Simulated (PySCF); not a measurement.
# Working out the ionisation energy of Rn

Rn [Rn] (1S) → Rn+ [Xe] 4f14 5d10 6s2 6p5 (2P). Calculation: PySCF 2.14, in cc-pVTZ-PP with ECP60MDF; a scalar-relativistic core potential. Frozen: 5s2 5p6 5d10. Energies in hartree (1 hartree = 27.21139 eV):

```
            part   Rn (lower)  Rn+ (upper)
             UHF  -287.542779  -287.144288
CCSD correlation    -0.139673    -0.115121
             (T)    -0.003901    -0.002742
```

Problem. What does Hartree-Fock give?

Solution. (-287.144288) − (-287.542779) = 0.398491 hartree = 10.843 eV.

Problem. What do CCSD and CCSD(T) give?

Solution. The CCSD correlation energies differ by 0.024552 hartree = 0.668 eV and the triples by 0.001159 hartree = 0.032 eV, so CCSD gives 11.511 eV and CCSD(T) 11.543 eV.

Reference: 10.748 eV (measured; NIST Atomic Spectra Database, ionization energies), between the lowest levels; spin-orbit coupling is absent from the calculation.

What remains against the reference includes basis incompleteness, the frozen core and higher excitations.

Cost: of two of the runs behind this (PySCF), the shorter took 0.12 s of wall time and the longer 0.36 s, on one thread of Arm Neoverse V2. The hosts were shared, so the times are rough. Work shared with other runs, such as the integrals, isn't counted.
